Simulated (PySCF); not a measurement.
$^{15}$N chemical shifts

- shieldings: GIAO PBE0/pcSseg-1
- structure optimised with GFN2-xTB
- run in PySCF
- gas phase, no relativistic terms, equivalent nuclei averaged, one computed conformer

Shieldings were converted by a linear fit to measured shifts: $^{15}$N (scatter 6.3 ppm rms vs CH3NO2, solution or neat liquid). A few per cent of atoms miss by over 2 rms, more outside the fitted compound classes.

**Question.** Give the $^{15}$N shifts of `CN[C@@H]1C=C1C#N`, `C=CN1CCCN1CCC`, `CC(C)(C)/C=N/NC1CC1`, `C=CN(NCCC)C1CC1`, `C[C@H]([SiH3])/C(C#N)=C/F`, `Cc1ncccn1`, `C=C/C(=N\N)C(C)(C)CC`.

**Answer.** 
| compound | environment | δ (ppm) |
| --- | --- | --- |
| [CH3:1][NH:2][C@@H:3]1[CH:4]=[C:5]1[C:6]#[N:7] | N7: nitrile nitrogen | -61.3 |
| [CH3:1][NH:2][C@@H:3]1[CH:4]=[C:5]1[C:6]#[N:7] | N2: amine nitrogen | -341.0 |
| [CH2:1]=[CH:2][N:3]1[CH2:4][CH2:5][CH2:6][N:7]1[CH2:8][CH2:9][CH3:10] | N3: nitrogen bonded to O or N | -251.0 |
| [CH2:1]=[CH:2][N:3]1[CH2:4][CH2:5][CH2:6][N:7]1[CH2:8][CH2:9][CH3:10] | N7: nitrogen bonded to O or N | -269.0 |
| [CH3:1][C:2]([CH3:3])([CH3:4])/[CH:5]=[N:6]/[NH:7][CH:8]1[CH2:9][CH2:10]1 | N6: imine nitrogen | -54.6 |
| [CH3:1][C:2]([CH3:3])([CH3:4])/[CH:5]=[N:6]/[NH:7][CH:8]1[CH2:9][CH2:10]1 | N7: nitrogen bonded to O or N | -263.6 |
| [CH2:1]=[CH:2][N:3]([NH:4][CH2:5][CH2:6][CH3:7])[CH:8]1[CH2:9][CH2:10]1 | N3: nitrogen bonded to O or N | -268.9 |
| [CH2:1]=[CH:2][N:3]([NH:4][CH2:5][CH2:6][CH3:7])[CH:8]1[CH2:9][CH2:10]1 | N4: nitrogen bonded to O or N | -283.8 |
| C[C@H]([SiH3])/C(C#N)=C/F | nitrile nitrogen | -85.3 |
| Cc1ncccn1 | pyridine-type ring nitrogen (×2) | -88.6 |
| [CH2:1]=[CH:2]/[C:3](=[N:4]\[NH2:5])[C:6]([CH3:7])([CH3:8])[CH2:9][CH3:10] | N4: imine nitrogen | -53.8 |
| [CH2:1]=[CH:2]/[C:3](=[N:4]\[NH2:5])[C:6]([CH3:7])([CH3:8])[CH2:9][CH3:10] | N5: nitrogen bonded to O or N | -279.4 |

Run times: 7 timed runs behind this (PBE0/pcSseg-1 NMR shielding; inputs of 13 to 26 atoms) needed 12 s to 3.3 min of wall time each (median 37 s), on one thread of various AMD EPYC and Arm Neoverse processors (where recorded). Some hosts were shared with other jobs.
